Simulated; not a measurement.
The numbers below are computed, except where a source is named.
Ionisation ladder of gadolinium, from Gd XXIII to Gd XLIV. Each ion is in the ground configuration listed by NIST, and IE = E(next ion) - E(this ion). Level of theory: Dirac Kohn-Sham, relativistic LDA (MacDonald-Vosko exchange, VWN5 correlation), spin-unpolarised, spherical densities, finite nucleus; open shells fill j = l - 1/2 first; Fermi nuclear charge, rms radius 5.1569 fm (a radial shooting solver on a logarithmic mesh with Libxc functionals).

[
 {"species": "Gd XXIII", "configuration": "[Kr] 4d6", "E (hartree)": "-11051.5128", "IE, Delta-SCF (eV)": "721.05", "-e(HOMO) (eV)": "701.04", "HOMO": "4d5/2", "<r> HOMO (bohr)": "0.560", "IE, NIST (eV)": "719", "kind": "theory", "error (eV)": "+2.1"},
 {"species": "Gd XXIV", "configuration": "[Kr] 4d5", "E (hartree)": "-11025.0146", "IE, Delta-SCF (eV)": "761.51", "-e(HOMO) (eV)": "741.18", "HOMO": "4d5/2", "<r> HOMO (bohr)": "0.554", "IE, NIST (eV)": "761", "kind": "theory", "error (eV)": "+0.5"},
 {"species": "Gd XXV", "configuration": "[Kr] 4d4", "E (hartree)": "-10997.0297", "IE, Delta-SCF (eV)": "810.90", "-e(HOMO) (eV)": "790.05", "HOMO": "4d3/2", "<r> HOMO (bohr)": "0.542", "IE, NIST (eV)": "810", "kind": "theory", "error (eV)": "+0.9"},
 {"species": "Gd XXVI", "configuration": "[Kr] 4d3", "E (hartree)": "-10967.2296", "IE, Delta-SCF (eV)": "853.01", "-e(HOMO) (eV)": "831.86", "HOMO": "4d3/2", "<r> HOMO (bohr)": "0.536", "IE, NIST (eV)": "851", "kind": "theory", "error (eV)": "+2.0"},
 {"species": "Gd XXVII", "configuration": "[Kr] 4d2", "E (hartree)": "-10935.8820", "IE, Delta-SCF (eV)": "895.72", "-e(HOMO) (eV)": "874.27", "HOMO": "4d3/2", "<r> HOMO (bohr)": "0.531", "IE, NIST (eV)": "895", "kind": "theory", "error (eV)": "+0.7"},
 {"species": "Gd XXVIII", "configuration": "[Kr] 4d1", "E (hartree)": "-10902.9648", "IE, Delta-SCF (eV)": "939.03", "-e(HOMO) (eV)": "917.28", "HOMO": "4d3/2", "<r> HOMO (bohr)": "0.525", "IE, NIST (eV)": "937", "kind": "theory", "error (eV)": "+2.0"},
 {"species": "Gd XXIX", "configuration": "[Kr]", "E (hartree)": "-10868.4562", "IE, Delta-SCF (eV)": "1101.5", "-e(HOMO) (eV)": "1079.7", "HOMO": "4p3/2", "<r> HOMO (bohr)": "0.524", "IE, NIST (eV)": "1100", "kind": "theory", "error (eV)": "+1.5"},
 {"species": "Gd XXX", "configuration": "[Ar] 3d10 4s2 4p5", "E (hartree)": "-10827.9763", "IE, Delta-SCF (eV)": "1145.4", "-e(HOMO) (eV)": "1123.4", "HOMO": "4p3/2", "<r> HOMO (bohr)": "0.520", "IE, NIST (eV)": "1142", "kind": "theory", "error (eV)": "+3.4"},
 {"species": "Gd XXXI", "configuration": "[Ar] 3d10 4s2 4p4", "E (hartree)": "-10785.8851", "IE, Delta-SCF (eV)": "1189.5", "-e(HOMO) (eV)": "1167.4", "HOMO": "4p3/2", "<r> HOMO (bohr)": "0.517", "IE, NIST (eV)": "1189", "kind": "theory", "error (eV)": "+0.5"},
 {"species": "Gd XXXII", "configuration": "[Ar] 3d10 4s2 4p3", "E (hartree)": "-10742.1701", "IE, Delta-SCF (eV)": "1234.0", "-e(HOMO) (eV)": "1211.7", "HOMO": "4p3/2", "<r> HOMO (bohr)": "0.513", "IE, NIST (eV)": "1233", "kind": "theory", "error (eV)": "+1.0"},
 {"species": "Gd XXXIII", "configuration": "[Ar] 3d10 4s2 4p2", "E (hartree)": "-10696.8207", "IE, Delta-SCF (eV)": "1325.0", "-e(HOMO) (eV)": "1301.8", "HOMO": "4p1/2", "<r> HOMO (bohr)": "0.491", "IE, NIST (eV)": "1321", "kind": "theory", "error (eV)": "+4.0"},
 {"species": "Gd XXXIV", "configuration": "[Ar] 3d10 4s2 4p1", "E (hartree)": "-10648.1278", "IE, Delta-SCF (eV)": "1371.5", "-e(HOMO) (eV)": "1348.3", "HOMO": "4p1/2", "<r> HOMO (bohr)": "0.488", "IE, NIST (eV)": "1368", "kind": "theory", "error (eV)": "+3.5"},
 {"species": "Gd XXXV", "configuration": "[Ar] 3d10 4s2", "E (hartree)": "-10597.7247", "IE, Delta-SCF (eV)": "1489.3", "-e(HOMO) (eV)": "1466.2", "HOMO": "4s1/2", "<r> HOMO (bohr)": "0.486", "IE, NIST (eV)": "1481", "kind": "theory", "error (eV)": "+8.3"},
 {"species": "Gd XXXVI", "configuration": "[Ar] 3d10 4s1", "E (hartree)": "-10542.9952", "IE, Delta-SCF (eV)": "1534.5", "-e(HOMO) (eV)": "1512.2", "HOMO": "4s1/2", "<r> HOMO (bohr)": "0.483", "IE, NIST (eV)": "1532.3", "kind": "semi-emp.", "error (eV)": "+2.2"},
 {"species": "Gd XXXVII", "configuration": "[Ar] 3d10", "E (hartree)": "-10486.6041", "IE, Delta-SCF (eV)": "2619.0", "-e(HOMO) (eV)": "2567.0", "HOMO": "3d5/2", "<r> HOMO (bohr)": "0.216", "IE, NIST (eV)": "2621", "kind": "theory", "error (eV)": "-2.0"},
 {"species": "Gd XXXVIII", "configuration": "[Ar] 3d9", "E (hartree)": "-10390.3565", "IE, Delta-SCF (eV)": "2724.1", "-e(HOMO) (eV)": "2671.3", "HOMO": "3d5/2", "<r> HOMO (bohr)": "0.214", "IE, NIST (eV)": "2720", "kind": "theory", "error (eV)": "+4.1"},
 {"species": "Gd XXXIX", "configuration": "[Ar] 3d8", "E (hartree)": "-10290.2484", "IE, Delta-SCF (eV)": "2830.6", "-e(HOMO) (eV)": "2777.1", "HOMO": "3d5/2", "<r> HOMO (bohr)": "0.212", "IE, NIST (eV)": "2827", "kind": "theory", "error (eV)": "+3.6"},
 {"species": "Gd XL", "configuration": "[Ar] 3d7", "E (hartree)": "-10186.2245", "IE, Delta-SCF (eV)": "2938.7", "-e(HOMO) (eV)": "2884.4", "HOMO": "3d5/2", "<r> HOMO (bohr)": "0.210", "IE, NIST (eV)": "2941", "kind": "theory", "error (eV)": "-2.3"},
 {"species": "Gd XLI", "configuration": "[Ar] 3d6", "E (hartree)": "-10078.2302", "IE, Delta-SCF (eV)": "3048.2", "-e(HOMO) (eV)": "2993.2", "HOMO": "3d5/2", "<r> HOMO (bohr)": "0.208", "IE, NIST (eV)": "3050", "kind": "theory", "error (eV)": "-1.8"},
 {"species": "Gd XLII", "configuration": "[Ar] 3d5", "E (hartree)": "-9966.2114", "IE, Delta-SCF (eV)": "3159.1", "-e(HOMO) (eV)": "3103.4", "HOMO": "3d5/2", "<r> HOMO (bohr)": "0.206", "IE, NIST (eV)": "3160", "kind": "theory", "error (eV)": "-0.9"},
 {"species": "Gd XLIII", "configuration": "[Ar] 3d4", "E (hartree)": "-9850.1151", "IE, Delta-SCF (eV)": "3310.4", "-e(HOMO) (eV)": "3253.1", "HOMO": "3d3/2", "<r> HOMO (bohr)": "0.201", "IE, NIST (eV)": "3312", "kind": "theory", "error (eV)": "-1.6"},
 {"species": "Gd XLIV", "configuration": "[Ar] 3d3", "E (hartree)": "-9728.4587", "IE, Delta-SCF (eV)": "3426.0", "-e(HOMO) (eV)": "3368.0", "HOMO": "3d3/2", "<r> HOMO (bohr)": "0.199", "IE, NIST (eV)": "3424", "kind": "theory", "error (eV)": "+2.0"}
]

Reference values: NIST Atomic Spectra Database (exp. = measured, semi-emp. = semi-empirical, theory = theoretical value adopted there). The ionisation energy per charge of the ion left behind rises most, in proportion, at Gd XXXVII ([Ar] 3d10), from 42.624 to 70.785 eV. Spin polarisation and multiplet splitting are left out, so open shells lie too high by an amount that depends on their filling.

Beside tabulated values, note that spin-unpolarised runs miss the spin-polarisation part of the exchange energy of open shells.

Time and hardware: 23 timed runs behind this took 0.07 to 0.11 s of wall time each (median 0.09 s), on one thread (processor not recorded).
